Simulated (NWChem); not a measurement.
System: C₂H₅AlClN; SMILES of its parts CC#N.[AlH2][Cl]

Here is an NWChem input.

```
start job
memory heap 200 mb stack 900 mb global 1100 mb
geometry units angstroms noautosym nocenter noautoz
  Al     1.061799     1.066836    -0.135320
  H      1.737376     1.064861    -1.577421
  H      1.949179     1.043737     1.186660
  Cl    -0.790086     2.147474     0.014310
  C     -0.622511    -3.246461    -0.087043
  C     -0.090720    -1.902809    -0.092221
  N      0.330279    -0.831373    -0.098755
  H     -1.720664    -3.207303    -0.046585
  H     -0.247053    -3.791913     0.790632
  H     -0.312412    -3.771902    -1.001702
end
basis spherical
  Al library pcsseg-1
  H library pcsseg-1
  Cl library pcsseg-1
  C library pcsseg-1
  N library pcsseg-1
end
dft
  xc kt2
  iterations 150
end
property
  shielding
  efieldgrad
end
task dft property
```

Coordinates come from a PBE0/def2-SVP optimisation.

GIAO values for the isolated, static molecule; σ is the absolute isotropic shielding, δ = σ(reference) − σ with the isolated reference molecule computed at the same levels (13C: tetramethylsilane, 1H: tetramethylsilane, 15N: ammonia).

Atoms are numbered as in the input.

Q: Give the results of this calculation. (KT2/pcSseg-1, GIAO.) Quantities: σ Al1 (ppm); δ H2 (ppm); δ H3 (ppm); σ Cl4 (ppm); δ C5 (ppm); δ N7 (ppm); δ H8 (rotor mean) (ppm).

A: 
```
Quantity                 Value
-----------------------  -----
σ Al1 (ppm)              439.0
δ H2 (ppm)                4.31
δ H3 (ppm)                4.29
σ Cl4 (ppm)              982.1
δ C5 (ppm)                 1.9
δ N7 (ppm)               226.5
δ H8 (rotor mean) (ppm)   2.30
```
